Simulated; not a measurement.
`C=C/C=C/C=C/C=C/C=C/C=C`, relaxed as a singlet with RKS r2SCAN-D4/def2-SVP, starting from the GFN2-xTB geometry. Force threshold 0.03 eV/Å.

The restricted singlet is unstable towards broken spin symmetry at other levels; at r2SCAN-D4/def2-SVP this wasn't settled.

Start:

```xyz
26

C    -5.023    4.457    0.094
C    -4.470    3.273    0.363
C    -3.129    2.916    0.002
C    -2.567    1.719    0.277
C    -1.237    1.369   -0.089
C    -0.666    0.171    0.181
C     0.664   -0.173   -0.182
C     1.236   -1.371    0.088
C     2.569   -1.717   -0.273
C     3.129   -2.916   -0.007
C     4.472   -3.271   -0.362
C     5.023   -4.456   -0.093
H    -4.477    5.231   -0.419
H    -6.036    4.690    0.374
H    -5.044    2.517    0.884
H    -2.552    3.665   -0.526
H    -3.145    0.971    0.805
H    -0.662    2.122   -0.614
H    -1.242   -0.583    0.704
H     1.242    0.580   -0.704
H     0.660   -2.126    0.610
H     3.149   -0.960   -0.788
H     2.547   -3.671    0.505
H     5.051   -2.513   -0.875
H     6.036   -4.691   -0.371
H     4.474   -5.231    0.416
```

```json
{"step": "1", "energy (eV)": "-12653.0379", "largest force component (eV/Å)": "0.584", "SCF passes": "21"}
{"step": "2", "energy (eV)": "-12653.1508", "largest force component (eV/Å)": "0.199", "SCF passes": "22"}
{"step": "3", "energy (eV)": "-12653.1599", "largest force component (eV/Å)": "0.059", "SCF passes": "23"}
{"step": "4", "energy (eV)": "-12653.1600", "largest force component (eV/Å)": "0.048", "SCF passes": "24"}
{"step": "5", "energy (eV)": "-12653.1601", "largest force component (eV/Å)": "0.039", "SCF passes": "23"}
{"step": "6", "energy (eV)": "-12653.1606", "largest force component (eV/Å)": "0.008", "SCF passes": "23"}
```

Force components are those of the run's own axes.

End:

```xyz
26

C    -5.084    4.499    0.098
C    -4.506    3.306    0.362
C    -3.158    2.955   -0.003
C    -2.580    1.746    0.267
C    -1.244    1.391   -0.092
C    -0.667    0.177    0.179
C     0.667   -0.178   -0.179
C     1.244   -1.391    0.092
C     2.581   -1.746   -0.266
C     3.158   -2.955    0.003
C     4.506   -3.306   -0.362
C     5.083   -4.499   -0.099
H    -4.536    5.289   -0.426
H    -6.112    4.716    0.399
H    -5.085    2.537    0.890
H    -2.567    3.715   -0.531
H    -3.175    0.988    0.795
H    -0.648    2.147   -0.621
H    -1.264   -0.579    0.708
H     1.264    0.579   -0.707
H     0.648   -2.148    0.620
H     3.175   -0.987   -0.794
H     2.567   -3.716    0.530
H     5.086   -2.536   -0.888
H     6.112   -4.716   -0.398
H     4.535   -5.290    0.424
```

By distances, no bond broke or formed. The bond that changes most is C1–H13, from 1.08 to 1.10 Å (atoms count from 1).

No frequencies were taken in this run, so the end may be a saddle point.

Run time 31 s (4 threads of Arm Neoverse V2 on a shared host).
